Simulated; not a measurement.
The gradient vanishes at this geometry of [isotetrasilane]+.

```xyz
14

Si    -0.3217     1.8284    -0.8249
Si     0.3328     0.0695     0.7575
Si     2.1578    -1.2646     0.0839
Si    -1.9665    -0.6503     0.2857
H      0.6785     2.8293    -0.3280
H     -0.0306     1.2645    -2.1689
H     -1.7307     2.2632    -0.6324
H      0.3225     0.5961     2.1563
H      3.3572    -0.3833     0.1806
H      1.8780    -1.7088    -1.3095
H      2.2018    -2.3926     1.0590
H     -1.7932    -2.0335     0.8428
H     -2.8694     0.2231     1.0782
H     -2.2165    -0.6411    -1.1802
```
Charge +1, spin multiplicity 2.

Task: Minimum or saddle, according to PBE/def2-TZVP, unrestricted?

Result: Minimum. Modes (cm⁻¹): 60, 66, 82, 105, 108, 158, 266, 294, 326, 391, 400, 411 (the lowest ones). At this point <S²> = 0.75.
